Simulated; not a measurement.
Results of a calculation; reference values are marked as such.
All-electron atom: Md10+ in [Rn] 5f5.

Level of theory: Dirac Kohn-Sham, PBEsol, spin-unpolarised, spherical densities, finite nucleus; open shells are shared between the two j in proportion to 2j + 1; Fermi nuclear charge, rms radius 5.89 fm (estimated from 0.836 A^(1/3) + 0.57 fm) (a radial shooting solver on a logarithmic mesh with Libxc functionals).

Energy parts (hartree):
part                       energy
total                 -35774.8700
kinetic                46385.2204
electron-nucleus      -94139.9185
Hartree                12535.4360
exchange-correlation    -555.6078

Orbitals (lengths in bohr, moments of r in powers of bohr):
| orbital | occ. | eigenvalue (hartree) | <r^4> |
|---|---|---|---|
| 1s1/2 | 2 | -5361.952 | 1.175e-07 |
| 2s1/2 | 2 | -1044.495 | 0.00001512 |
| 2p1/2 | 2 | -1012.475 | 8.332e-06 |
| 2p3/2 | 4 | -786.3132 | 0.00001882 |
| 3s1/2 | 2 | -276.4648 | 0.0005371 |
| 3p1/2 | 2 | -261.4121 | 0.0004454 |
| 3p3/2 | 4 | -208.0441 | 0.0008033 |
| 3d3/2 | 4 | -184.3219 | 0.0004958 |
| 3d5/2 | 6 | -174.1481 | 0.0005824 |
| 4s1/2 | 2 | -79.13794 | 0.01040 |
| 4p1/2 | 2 | -72.08117 | 0.01030 |
| 4p3/2 | 4 | -57.50388 | 0.01733 |
| 4d3/2 | 4 | -46.36104 | 0.01720 |
| 4d5/2 | 6 | -43.78624 | 0.01969 |
| 4f5/2 | 6 | -29.11435 | 0.01796 |
| 4f7/2 | 8 | -28.39312 | 0.01914 |
| 5s1/2 | 2 | -23.47167 | 0.1629 |
| 5p1/2 | 2 | -20.50939 | 0.1848 |
| 5p3/2 | 4 | -16.60604 | 0.3063 |
| 5d3/2 | 4 | -12.21395 | 0.4327 |
| 5d5/2 | 6 | -11.61372 | 0.4948 |
| 5f5/2 | 2.14286 | -6.55465 | 1.150 |
| 5f7/2 | 2.85714 | -6.43846 | 1.223 |
| 6s1/2 | 2 | -8.12187 | 2.527 |
| 6p1/2 | 2 | -7.05984 | 3.254 |
| 6p3/2 | 4 | -6.11275 | 5.187 |
| 6d3/2 | 0 | -4.65754 | 9.278 |
| 6d5/2 | 0 | -4.52622 | 10.33 |
| 7s1/2 | 0 | -3.93966 | 27.56 |

The highest occupied level is 6p3/2 at -166.34 eV. The density falls to 0.001 e/bohr^3 at r = 2.62 bohr. Summed over all electrons, <r^2> = 30.57 bohr^2, which gives a Langevin (diamagnetic) susceptibility term of -24.2 x 10^-6 cm^3/mol. For comparison, the ionisation energy in NIST's Atomic Spectra Database is 187 eV (theoretical). In exact Kohn-Sham theory the highest level is minus the ionisation energy, but local and semilocal functionals leave it too shallow, through self-interaction and a potential that decays too fast; potentials with the right tail come closer. The electron density at the nucleus is 1.326e+07 e/bohr^3.

Beside tabulated values, note that spin-unpolarised runs miss the spin-polarisation part of the exchange energy of open shells.

Cost: the run behind this needed 0.18 s of wall time on one thread (processor not recorded).
